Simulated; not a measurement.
Basis-set series for C$_{2}$HF$_{3}$Hf, SMILES `C#[C][Hf]([F])([F])[F]`. Charge 0, multiplicity 1. Hf takes the def2 core potential. Geometry: relaxed with PBE0-D4/def2-TZVP.

```csv
functional,basis,functions,energy (Eh),HOMO (eV),LUMO (eV)
PBE0-D4,def2-SVP,107,-423.87628,-8.73,-1.65
PBE0-D4,def2-TZVPP,225,-424.34957,-8.74,-1.68
ωB97M-V,def2-SVP,107,-424.08827,-10.94,0.46
ωB97M-V,def2-TZVPP,225,-424.57321,-10.97,0.41
```

Q: Give the rows for def2-QZVPP. (Estimate.)

A: The calculation gave: 
```csv
functional,basis,functions,energy (Eh),HOMO (eV),LUMO (eV)
PBE0-D4,def2-QZVPP,396,-424.37032,-8.75,-1.70
ωB97M-V,def2-QZVPP,396,-424.59214,-10.99,0.37
```

Positive LUMOs are unbound and depend on the basis.

Program: an electronic-structure code.

Wall times of runs on this molecule (7 atoms): PBE0-D4/def2-SVP single point, 1.1 s; PBE0-D4/def2-TZVP vibrational analysis, 1.7 min. They ran on 4 threads of Arm Neoverse V1. The hosts were shared with other jobs. The program was a development build.
